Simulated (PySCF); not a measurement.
A side-by-side comparison of computed properties.

First species: C5H5FP2.
Bonds: C1–C2, C2–C3 (aromatic), C3–P4 (aromatic), P4–C5 (aromatic), C5–F6, C5–C7 (aromatic), C7–P8 (aromatic), C2–P8 (aromatic). Hydrogens: H9, H10, H11 on C1; H12 on C3; H13 on C7.

Second species: C5H6NO2S (charge -1).
Numbering: `[CH3:1]/[N:2]=[CH:3]/[C:4](=[CH:5]\[S-:6])[C:7](=[O:8])[OH:9]` (hydrogens: H10, H11, H12 on C1; H13 on C3; H14 on C5; H15 on O9)

Levels: wB97X-D/def2-SVPD for HOMO energy, LUMO energy, HOMO–LUMO gap, static isotropic polarisability and electronic spatial extent ⟨r²⟩ about the centre of nuclear charge; TDDFT wB97X-D/def2-SVPD for lowest singlet excitation; TDA wB97X-D/def2-SVPD for lowest triplet excitation (Tamm–Dancoff); GFN2-xTB for rotational constant A and rotational constant C. Geometries: GFN2-xTB. All species are isolated and taken at one optimised geometry, non-relativistic unless stated; the electronic structure was computed with PySCF and density fitting.

The conformers computed, where there is a choice (atom-mapped SMILES and torsion angles):
- `[CH3:1]/[N:2]=[CH:3]/[C:4](=[CH:5]\[S-:6])[C:7](=[O:8])[OH:9]`: N2–C3–C4–C5 180°, C3–C4–C7–O8 180°, H–O9–C7–C4 180°

Which has the higher HOMO energy?

The second: -3.28 eV against -8.70 eV, a difference of 5.42 eV.

Which has the higher S1 energy?

The first: 4.10 eV against 3.06 eV, a difference of 1.04 eV.

Which has the higher rotational constant A?

The first: 2.578 GHz against 1.447 GHz, a difference of 1.131 GHz.

Which of the two has the higher ⟨r²⟩, and by how much?

The second: 1705 bohr² against 1319 bohr², a difference of 386 bohr².

Which of the two has the higher static isotropic polarisability, and by how much?

The second: 124.7 au against 108.5 au, a difference of 16.2 au.

Which has the higher LUMO energy?

The second: 4.44 eV against -0.94 eV, a difference of 5.38 eV.

Which of the two has the higher T1 energy, and by how much?

The second: 2.59 eV against 2.45 eV, a difference of 0.14 eV.

Which has the higher rotational constant C?

The first: 0.810 GHz against 0.637 GHz, a difference of 0.173 GHz.

On the first: The vertical singlet–triplet gap S1 − T1 is 1.65 eV (TDDFT singlet less Tamm–Dancoff triplet; S1: HOMO→LUMO, weight 0.61; T1: HOMO→LUMO, weight 0.95). No computed singlet falls in the visible range (750 to 380 nm, 1.65 to 3.26 eV); S1 lies 0.84 eV above its blue end.

On the second: The principal polarisabilities are 72.2, 129.4 and 172.6 au; their mean is the isotropic value. S1 lies 4.66 eV below the HOMO–LUMO gap; its leading configuration is HOMO−1→LUMO, weight 0.97.

Of two timed runs behind this (TDDFT wB97X-D/def2-SVPD; inputs of 13 to 15 atoms), the shorter needed 39 s of wall time and the longer 1.7 min, on one thread of Arm Neoverse N1 or Arm Neoverse V2. The hosts were shared with other jobs.
